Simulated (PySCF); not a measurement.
A calculated (B97-3, PySCF 2.14, cc-pVDZ-X2C, the spin-free X2C one-electron Hamiltonian (Gaussian nucleus)) atom or ion has these occupied shells.

```tsv
shell	electrons	orbital energy (eV)	rms radius, mean of both spins (bohr)
1s α	1	-118673.5	0.0150
1s β	1	-118673.4	0.0150
2s α	1	-22338.9	0.0609
2s β	1	-22338.9	0.0609
2p α	3	-18665.6	0.0575
2p β	3	-18665.5	0.0575
3s α	1	-5698.1	0.155
3s β	1	-5697.6	0.155
3p α	3	-4672.0	0.161
3p β	3	-4671.5	0.161
3d α	5	-3724.2	0.147
3d β	5	-3723.7	0.147
4s α	1	-1486.0	0.334
4s β	1	-1485.7	0.334
4p α	3	-1147.1	0.360
4p β	3	-1146.8	0.360
4d α	5	-789.38	0.377
4d β	5	-789.02	0.377
4f α	7	-421.31	0.376
4f β	7	-420.69	0.376
5s α	1	-349.12	0.693
5s β	1	-347.52	0.693
5p α	3	-242.44	0.777
5p β	3	-240.35	0.777
5d α	5	-125.02	0.920
5d β	5	-122.00	0.920
6s α	1	-68.925	1.53
6s β	1	-66.321	1.53
6p α	3	-41.799	1.86
6p β	3	-39.848	1.86
5f α	4	-22.298	1.48
7s α	1	-16.674	3.82
```

(1) Name the element and its charge.

## Answers

(1) Np²⁺ (neptunium, charge +2), in [Rn] 5f4 7s1, one real determinant (an excited configuration).
